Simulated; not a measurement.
Reactions of CH₆BClSi (`BC([SiH3])Cl`).

Computed with an electronic-structure code on PBE0-D4/def2-TZVP structures; ΔE is electronic, products minus reactants. CBS: MP2 limit from def2 TZ/QZ plus the TZ coupled-cluster correction, frozen cores. This one scheme is used for every species, atoms too. Functionals use def2-TZVPP. No spin–orbit coupling; open shells (•) take unrestricted orbitals. Spin–orbit coupling would lower the free atoms: a little for B, C, Cl, Si. Bonds to Se are less sure, by a few kJ/mol each and by 10 to 20 or more in all where they break to atoms, as the def2 sets lack core-valence functions. Scalar relativity is left out up to krypton. Each species was taken in one conformer, which may not be the lowest. Close contacts that the SMILES don't draw, and that count in the energies: Cl···B 2.15 Å in `BC(F)Cl`.

```csv
reaction,PBE-D4 (eV),MP2/CBS(def2) (eV),HF/CBS(def2) (eV)
`BC([SiH3])Cl` + `NB[SeH]` → `NB[Se][SiH3]` + `BCCl`,-0.51,-0.56,-0.62
`BC([SiH3])Cl` + H₂ → `BCCl` + SiH₄,-0.07,-0.04,-0.51
`BC([SiH3])Cl` → `BC[SiH2]Cl`,-1.71,-1.88,-1.92
`BC([SiH3])Cl` + `[OH][Al]([Cl])[Cl]` → `[SiH3][O][Al]([Cl])[Cl]` + `BCCl`,-0.83,-1.01,-1.44
`BC([SiH3])Cl` → B• + C• + Cl• + 6 H• + Si•,33.97,33.93,25.89
`BC([SiH3])Cl` + `OBS` → `[SiH3]OBS` + `BCCl`,-0.61,-0.78,-1.11
`BC([SiH3])Cl` + H–F → `BC(F)Cl` + SiH₄,0.63,1.02,0.77
`BC([SiH3])Cl` → `C[SiH2]BCl`,-1.44,-1.38,-1.38
```

(1) Give the CCSD(T)/CBS values in the same order. (Estimate.)

Largest T1 diagnostic: 0.014, for B•.

Results:

(1) The program gave: -0.53, -0.12, -1.82, -1.02, 33.66, -0.78, 0.90, -1.40 eV.

Wall-clock times of runs on species here (2 to 10 atoms): PBE-D4/def2-TZVPP single point (14 runs), 0.1 to 5 s each on 2 to 4 threads; PBE0-D4/def2-TZVP vibrational analysis (13 runs), 0.15 s to 4.4 min each on 2 to 4 threads, plus one NVIDIA H100 GPU for one of the runs. They ran on various AMD EPYC, Arm Neoverse and Intel Xeon processors (where recorded). Some hosts and some GPUs were shared, so the times are rough. The program was a development build.
